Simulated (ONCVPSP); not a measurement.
# Which change was made? (Fr, ONCV)

* Element: Fr (Z = 87)
* Generator: ONCVPSP 4.0.1
* Type: optimised norm-conserving Vanderbilt (ONCV)
* Functional: PBE
* Relativity: scalar-relativistic
* Frozen core: [Xe] 4f14 5d10
* Valence charge: 9
* Reference configuration: 6s2 6p6 7s1
* Partial waves: 6s+7s: rc 2.85 bohr, ncon 4, nbas 9, qcut 3.9 1/bohr, 2 projectors; 6p: rc 3.15 bohr, ncon 4, nbas 7, qcut 3.6 1/bohr, 1 projector; d scattering state at 0.18 Ha: rc 2.80 bohr, ncon 4, nbas 7, qcut 3.2 1/bohr, 2 projectors, debl 1 Ha
* Local potential: polynomial inside 2.00 bohr (lpopt 2, dvloc0 -1 Ha)
* Core correction: polynomial model core, fcfact 0.75

Cutoffs, loose and tight: the cutoffs (Ha) at which the residual kinetic energy of the hardest occupied pseudo-wave falls to 1 and 0.1 mHa per electron. They do not see the model core or the augmentation charge, which bear on the density cutoff. Test errors are all-electron minus pseudo excitation energies from the reference, over the configurations 6s2 6p6 7s0; 6s2 6p6 7s0.5; 6s2 6p6 7s0 7p1; 6s2 6p5 7s1; variants that change the core or the reference have their own tests.

The base gives: outcome: generated; cutoff, loose: 5.2 Ha; cutoff, tight: 6.5 Ha; bound ghosts: none; GHOST(+) flags above zero: s; largest test error (meV): +19.

(1) After one change the result is: outcome: generated; cutoff, loose: 8.3 Ha; cutoff, tight: 10 Ha; bound ghosts: none; GHOST(+) flags above zero: s; largest test error (meV): +19. Which change was it?
A. s: qcut 4.9; p: qcut 4.5; d: qcut 4
B. s: qcut 5.6
C. local potential polynomial inside 2.00 bohr (lpopt 2, dvloc0 5 Ha)

Answers

(1) B. The others give: local potential polynomial inside 2.00 bohr (lpopt 2, dvloc0 5 Ha) → outcome: generated; cutoff, loose: 5.2 Ha; cutoff, tight: 6.5 Ha; bound ghosts: none; GHOST(+) flags above zero: d; largest test error (meV): -23 | s: qcut 4.9; p: qcut 4.5; d: qcut 4 → outcome: generated; cutoff, loose: 7.1 Ha; cutoff, tight: 8.6 Ha; bound ghosts: none; GHOST(+) flags above zero: none; largest test error (meV): +16.

Cost: 4 timed runs behind this needed 4.7 s of wall time each, on one thread (processor not recorded).
